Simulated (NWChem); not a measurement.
|  | SMILES | formula | geometry optimised at |
|---|---|---|---|
| A | [PbH2] | PbH2, singlet | PBE0/def2-SVP |
| B | S[Te]S | H2TeS2 | PBE-D3(BJ)/def2-SVP |
| C | FBCl | BHClF | PBE0/def2-SVP |
| D | [F][Pb][SiH3] | PbSiH3F, singlet | PBE0/def2-SVP |

Q: Rank by vertical ionisation energy (ΔSCF), lowest first, as NWChem gives it at LDA (Slater exchange, VWN5)/def2-SVPD; def2 core potentials past Kr. Flexible species stand in one conformer each, which need not be the lowest.

A: D (8.60 eV), B (8.86 eV), A (9.14 eV), C (12.19 eV)
